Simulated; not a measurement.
Species: Tc. Configuration: [Kr] 4d4 5s2 5p1 (not the ground configuration).

Calculated with a radial shooting solver on a logarithmic mesh with Libxc functionals: Dirac Kohn-Sham, BLYP, spin-unpolarised, spherical densities, point nucleus; open shells are shared between the two j in proportion to 2j + 1.

Energy parts (eV):
| part | energy |
|---|---|
| total | -116643.764 |
| kinetic | 121174.403 |
| electron-nucleus | -281653.085 |
| Hartree | 47339.207 |
| exchange-correlation | -3504.289 |

Orbitals (lengths in bohr, moments of r in powers of bohr; r(90%) holds 90 % of the orbital's charge):
[
 {"orbital": "1s1/2", "occ.": "2", "eigenvalue (eV)": "-20867.15", "r(90%)": "0.0614"},
 {"orbital": "2s1/2", "occ.": "2", "eigenvalue (eV)": "-2981.056", "r(90%)": "0.231"},
 {"orbital": "2p1/2", "occ.": "2", "eigenvalue (eV)": "-2749.591", "r(90%)": "0.208"},
 {"orbital": "2p3/2", "occ.": "4", "eigenvalue (eV)": "-2631.273", "r(90%)": "0.214"},
 {"orbital": "3s1/2", "occ.": "2", "eigenvalue (eV)": "-523.2229", "r(90%)": "0.614"},
 {"orbital": "3p1/2", "occ.": "2", "eigenvalue (eV)": "-434.3039", "r(90%)": "0.619"},
 {"orbital": "3p3/2", "occ.": "4", "eigenvalue (eV)": "-414.5171", "r(90%)": "0.634"},
 {"orbital": "3d3/2", "occ.": "4", "eigenvalue (eV)": "-257.1526", "r(90%)": "0.634"},
 {"orbital": "3d5/2", "occ.": "6", "eigenvalue (eV)": "-253.3480", "r(90%)": "0.639"},
 {"orbital": "4s1/2", "occ.": "2", "eigenvalue (eV)": "-78.0404", "r(90%)": "1.53"},
 {"orbital": "4p1/2", "occ.": "2", "eigenvalue (eV)": "-51.8757", "r(90%)": "1.69"},
 {"orbital": "4p3/2", "occ.": "4", "eigenvalue (eV)": "-48.8561", "r(90%)": "1.73"},
 {"orbital": "4d3/2", "occ.": "1.6", "eigenvalue (eV)": "-10.4919", "r(90%)": "2.55"},
 {"orbital": "4d5/2", "occ.": "2.4", "eigenvalue (eV)": "-10.1731", "r(90%)": "2.58"},
 {"orbital": "5s1/2", "occ.": "2", "eigenvalue (eV)": "-6.7045", "r(90%)": "4.56"},
 {"orbital": "5p1/2", "occ.": "0.333333", "eigenvalue (eV)": "-2.5130", "r(90%)": "6.31"},
 {"orbital": "5p3/2", "occ.": "0.666667", "eigenvalue (eV)": "-2.3211", "r(90%)": "6.54"}
]

The highest occupied level is 5p3/2 at -2.321 eV. The density falls to 0.001 e/bohr^3 at r = 5.02 bohr. Summed over all electrons, <r^2> = 70.34 bohr^2, which gives a Langevin (diamagnetic) susceptibility term of -55.7 x 10^-6 cm^3/mol.

Time and hardware: the calculation behind this took 0.13 s (wall time) on one thread (processor not recorded).
